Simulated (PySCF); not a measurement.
PySCF was given this input:
```python
from pyscf import gto, scf, dft

mol = gto.M(
    atom='''
C    -0.39303445    1.37528354    0.22505520
C    -0.00000000    0.00000000    0.00000000
C     1.35975962   -0.41783344    0.27018461
C    -0.96672517   -0.95745010   -0.49523981
H     0.25720952    2.04590390   -0.34783633
H    -0.18246562    1.65665671    1.26295861
H    -1.43391399    1.58209568   -0.00908249
H     1.79740100   -0.86304328   -0.63037733
H     1.35772586   -1.25229047    0.98041762
H     2.00243572    0.37766646    0.63783836
H    -1.39509781   -0.59898984   -1.43797876
H    -0.56852173   -1.95976214   -0.62875587
H    -1.83477295   -0.98823703    0.17281619
''',
    basis='def2-tzvp',
    charge=1,
    verbose=3,
)

mf = dft.RKS(mol)
mf.xc = 'b3lyp'
mf = mf.density_fit(auxbasis='def2-universal-jkfit')
mf.kernel()
```

Question: What does this run give for the HOMO-LUMO gap, nuclear repulsion energy, Mulliken (on the basis functions themselves) charges in atom order?

Answer: 
The HOMO-LUMO gap is 7.23 eV and the nuclear repulsion energy comes out as 128.0553 Eh. The Mulliken (on the basis functions themselves) charges in atom order comes out as C1 -0.34, C2 0.23, C3 -0.34, C4 -0.34, H5 0.21, H6 0.21, H7 0.18, H8 0.21, H9 0.21, H10 0.18, H11 0.21, H12 0.18, H13 0.21.
